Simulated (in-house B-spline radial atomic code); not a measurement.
Checks on a self-consistent run for No⁶⁺, [Rn] 5f9 10d1. Level of theory: Dirac-Hartree-Fock, average of configuration, Fermi nucleus of rms radius 5.89892 fm; calculated with a radial B-spline atomic code at the basis-set limit.

| orbital | q | ε (Eh) | <1/r> | <r²> | small-component weight |
| --- | --- | --- | --- | --- | --- |
| 1s1/2 | 2 | -5530.80523 | 149.405 | 0.000192865 | 0.16279 |
| 2s1/2 | 2 | -1087.01423 | 38.7692 | 0.00278772 | 0.039236 |
| 2p1/2 | 2 | -1051.53617 | 38.8073 | 0.0018717 | 0.0395 |
| 2p3/2 | 4 | -812.97854 | 25.6996 | 0.00302308 | 0.031793 |
| 3s1/2 | 2 | -289.66271 | 13.9035 | 0.018133 | 0.013672 |
| 3p1/2 | 2 | -273.35470 | 13.8224 | 0.0161127 | 0.013655 |
| 3p3/2 | 4 | -216.44314 | 10.3503 | 0.02209 | 0.011399 |
| 3d3/2 | 4 | -191.37811 | 10.2318 | 0.0164005 | 0.011254 |
| 3d5/2 | 6 | -180.69337 | 9.61465 | 0.0179584 | 0.010727 |
| 4s1/2 | 2 | -82.86349 | 5.94793 | 0.082366 | 0.0051376 |
| 4p1/2 | 2 | -75.21171 | 5.84162 | 0.0811124 | 0.0050422 |
| 4p3/2 | 4 | -59.44521 | 4.68541 | 0.105635 | 0.0042268 |
| 4d3/2 | 4 | -47.46610 | 4.50598 | 0.102461 | 0.0039909 |
| 4d5/2 | 6 | -44.68588 | 4.28829 | 0.109897 | 0.0037948 |
| 5s1/2 | 2 | -22.98752 | 2.68538 | 0.335884 | 0.0017718 |
| 5p1/2 | 2 | -19.69899 | 2.57592 | 0.35643 | 0.0016711 |
| 5p3/2 | 4 | -15.54612 | 2.14627 | 0.459647 | 0.001371 |
| 4f5/2 | 6 | -28.91027 | 4.04257 | 0.0984755 | 0.0034254 |
| 4f7/2 | 8 | -28.13887 | 3.96128 | 0.101864 | 0.0033441 |
| 5d3/2 | 4 | -10.62014 | 1.93325 | 0.545328 | 0.0011518 |
| 5d5/2 | 6 | -9.98382 | 1.84778 | 0.585661 | 0.0010817 |
| 6s1/2 | 2 | -6.44468 | 1.18883 | 1.46108 | 0.00049752 |
| 6p1/2 | 2 | -5.23928 | 1.10246 | 1.67421 | 0.00044051 |
| 6p3/2 | 4 | -4.33871 | 0.926723 | 2.19563 | 0.00033791 |
| 5f5/2 | 3.8571 | -4.47088 | 1.45655 | 0.916958 | 0.00070996 |
| 5f7/2 | 5.1429 | -4.36282 | 1.42458 | 0.954209 | 0.0006845 |
| 10d3/2 | 0.4 | -0.46237 | 0.125846 | 135.132 | 1.8532e-05 |
| 10d5/2 | 0.6 | -0.45712 | 0.124181 | 138.352 | 1.8135e-05 |

Electron-electron repulsion V_ee = 12556.0434 hartree.

What total energy follows from the eigenvalues?

The eigenvalues count the repulsion twice, so E = Σqε - V_ee = -24173.394 - 12556.043 = -36729.438 hartree; the run printed -36729.438.

Does the Dirac virial theorem hold?

For a point nucleus E = -2c²Σq·w, with w the small-component weight. Here Σq·w = 0.97614 and c = 137.0360, so the ratio E/(-2c²Σq·w) is 1.001853; the finite nucleus accounts for the departure from 1.

What diamagnetic shielding (Lamb formula) and susceptibility (Langevin formula) do the radii give?

σ = (α²/3)Σq<1/r> = 953.535/(3·137.036²) = 16926 ppm, and χ = -0.79199×10⁻⁶·Σq<r²> = -137.1×10⁻⁶ cm³/mol with Σq<r²> = 173.06 bohr². Both are non-relativistic formulas without the paramagnetism of open shells; for so heavy an element the full relativistic shielding is larger by tens of per cent and can be twice as large.

The calculation behind this took 1.5 s (wall time) on one thread (processor not recorded).
